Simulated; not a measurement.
Z-matrix (Å, degrees):
```
C
Se 1 1.958
H 1 1.088 2 109.7
H 1 1.088 2 110.0 3 -122.1
H 1 1.088 2 106.4 3 118.9
Si 2 2.259 1 97.3 3 51.5
Se 6 2.273 2 109.5 1 -61.8
H 6 1.485 2 105.2 1 175.7
H 6 1.490 2 112.8 1 56.5
C 7 1.959 6 97.6 2 153.1
H 10 1.088 7 110.5 6 72.2
H 10 1.088 7 110.1 6 -50.3
H 10 1.089 7 106.3 6 -168.9
```

Charge 0, multiplicity 1.

(1) List the r2SCAN/def2-TZVPP orbital energies in eV. (Best estimate.)

Results:

(1) The program gave: Occupied: -12333.95, -12333.90, -1791.80, -1574.60, -1574.55, -1411.85, -1411.82, -1411.80, -1411.77, -1411.77, -1411.72, -273.94, -273.86, -210.72, -210.67, -154.19, -154.15, -154.08, -154.03, -153.90, -153.85, -142.17, -97.06, -97.03, -96.99, -54.55, -54.53, -54.50, -54.49, -54.39, -54.35, -54.31, -54.29, -54.26, -54.24, -19.81, -19.60, -16.75, -16.16, -13.02, -11.06, -10.98, -10.89, -10.84, -9.55, -9.26, -8.64, -7.76, -7.53, -5.83, -5.74. Lowest empty: -0.81, -0.69, -0.02, 0.09, 0.82, 1.49, 1.94, 2.39.
